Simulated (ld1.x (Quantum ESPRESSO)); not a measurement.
Plane-wave convergence, TM potential for Fr

- Element: Fr (Z = 87)
- Generator: ld1.x (Quantum ESPRESSO) 7.5
- Type: norm-conserving Troullier–Martins (Kleinman–Bylander form)
- Functional: LDA (PZ)
- Relativity: fully relativistic
- Frozen core: [Rn]
- Valence charge: 1
- Reference configuration: 6d0 7s1 7p0
- Partial waves: 7s (bound): rc 3.70 bohr; 7p (bound, empty): rc 3.50 bohr; 5f channel at 0.1 Ry: rc 4.10 bohr; 6d (bound, empty): rc 4.20 bohr
- Local potential: the d channel
- Core correction: Bessel-smoothed model core inside 2.25 bohr

Open shells are filled in proportion to 2j + 1 (rel_dist='average').

The pseudo-atom Hamiltonian at the reference potential is diagonalised in spherical Bessel functions j_l(qr) that vanish at 20 bohr, with q² up to the cutoff. All-electron valence levels (Ry): 7s -0.1719, 7p1/2 -0.0610, 7p3/2 -0.0436, 6d3/2 -0.0273, 6d5/2 -0.0211.

Problem. How do the lowest levels (Ry) of each channel move with the cutoff, and are there ghosts?

Solution.

```
cutoff (Ry)     s #1     s #2    s #3   p1/2 #1  p1/2 #2  p3/2 #1  p3/2 #2  f5/2 #1  f7/2 #1  d3/2 #1  d5/2 #1  Σ f·Δε (mRy)
          8  -0.1856  -0.1715  0.0119  -10.1882  -0.0478  -0.6672  -0.0319   0.0806   0.0806  -0.0229  -0.0229           0.3
         10  -0.1869  -0.1717  0.0119  -12.4196  -0.0510  -0.6769  -0.0320   0.0805   0.0805  -0.0229  -0.0229           0.1
        400  -0.1879  -0.1719  0.0119  -19.3699  -0.0607  -1.6710  -0.0428   0.0805   0.0805  -0.0229  -0.0229           0.0
```

Result: ghost states, extra bound levels that the all-electron valence spectrum of the same l lacks: p1/2 at -263.5 eV, p3/2 at -22.7 eV, s at -2.56 eV (a true bound ghost makes a file unfit for plane-wave use); 10 mRy is reached at 6 Ry and 1 mRy at 6 Ry.

The cutoffs count occupied waves only; the empty 7p level needs 21 Ry at the loose tolerance. 2 of 4 tests not solved or not reliable.

Timing: the calculation behind this took 2.1 s on one thread (processor not recorded).
